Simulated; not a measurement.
Species: Ti. Configuration: [Ar] 3d2 4s2.

Method: scalar-relativistic Kohn-Sham, PBE, spin-polarised, spherical densities, finite nucleus; open shells are filled with parallel spins first; Fermi nuclear charge, rms radius 3.5921 fm; computed with a radial shooting solver on a logarithmic mesh with Libxc functionals.

Energy parts (eV):
| part | energy |
|---|---|
| total | -23227.368 |
| kinetic | 23422.895 |
| electron-nucleus | -55223.768 |
| Hartree | 9715.233 |
| exchange-correlation | -1141.728 |

Orbitals (lengths in bohr, moments of r in powers of bohr; r(90%) holds 90 % of the orbital's charge):
orbital,occ.,eigenvalue (eV),<r^4>,<r>,r(90%),<1/r>
1s up,1,-4868.599,0.0001092,0.06959,0.124,21.80
1s down,1,-4868.609,0.0001092,0.06959,0.124,21.80
2s up,1,-536.9115,0.02752,0.3250,0.505,4.546
2s down,1,-536.3810,0.02742,0.3248,0.505,4.549
2p up,3,-444.1782,0.02222,0.2900,0.477,4.448
2p down,3,-443.7687,0.02211,0.2898,0.476,4.452
3s up,1,-63.2488,2.225,1.007,1.51,1.396
3s down,1,-61.5086,2.235,1.007,1.51,1.395
3p up,3,-39.4801,3.409,1.086,1.67,1.263
3p down,3,-37.7548,3.460,1.088,1.68,1.262
3d up,2,-4.8193,33.30,1.583,2.81,0.8745
3d down,0,-3.3363,53.10,1.701,3.11,0.8406
4s up,1,-4.6689,317.7,3.459,5.22,0.3760
4s down,1,-4.1738,381.2,3.607,5.46,0.3584
4p up,0,-1.5629,1290,4.752,7.39,0.2719
4p down,0,-1.3380,1687,5.055,7.91,0.2544

The highest occupied level is 4s down at -4.174 eV. Summed over all electrons, <r^2> = 47.19 bohr^2, which gives a Langevin (diamagnetic) susceptibility term of -37.4 x 10^-6 cm^3/mol.

Cost: the run behind this took 0.17 s of wall time on one thread (processor not recorded).
